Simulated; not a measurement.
Program: an electronic-structure code.

Input file:

```yaml
crystal:
  periodic: [false, false, false]
  atoms:
    - { symbol: Ge, position_ang: [0.099446, -0.218046, -0.086118] }
    - { symbol: F, position_ang: [0.248806, -0.549225, 1.655955] }
    - { symbol: Ge, position_ang: [2.34578, 0.198078, -0.958132] }
    - { symbol: H, position_ang: [3.220752, -1.060822, -0.730319] }
    - { symbol: H, position_ang: [2.264258, 0.488343, -2.478723] }
    - { symbol: H, position_ang: [2.971026, 1.408941, -0.224017] }
    - { symbol: O, position_ang: [-0.744048, 1.367153, -0.221616] }
    - { symbol: H, position_ang: [-1.649852, 1.315381, 0.138892] }
    - { symbol: Ge, position_ang: [-1.297781, -2.056011, -0.926626] }
    - { symbol: H, position_ang: [-2.691409, -1.987451, -0.246474] }
    - { symbol: H, position_ang: [-1.483758, -1.923364, -2.461178] }
    - { symbol: H, position_ang: [-0.64522, -3.42618, -0.610447] }
basis:
  gaussian: { orbitals: def2-SVP }
hamiltonian:
  xc: pbe
md:
  timestep: 0.5
  n_steps: 25
  ensemble: langevin
  temperature: 300.0
  initial_velocities: maxwell_boltzmann
  seed: 451358
  friction: 0.05
```

Run as:

```bash
$ dft run input.yaml --threads 4 --pin off --max-ram 5120MiB --backend cpu --events-out ev --progress --plain --runs-dir out
```

What does the program answer?

The input was rejected before any iteration.

```
Error: YAML parse error: error: line 23 column 13: unknown variant `langevin`, expected one of nve, nve_milne, nvt_langevin, nvt_nose_hoover, npt_langevin
  --> <input>:23:13
   |
21 |   timestep: 0.5
22 |   n_steps: 25
23 |   ensemble: langevin
   |             ^ unknown variant `langevin`, expected one of nve, nve_milne, nvt_langevin, nvt_nose_hoover, npt_langevin
24 |   temperature: 300.0
25 |   initial_velocities: maxwell_boltzmann
```

The PBE/def2-SVP dynamics run behind this (12 atoms in its input) lasted 0.03 s of wall time on 4 threads of Arm Neoverse V1. The host was shared with other jobs. The program was a development build.
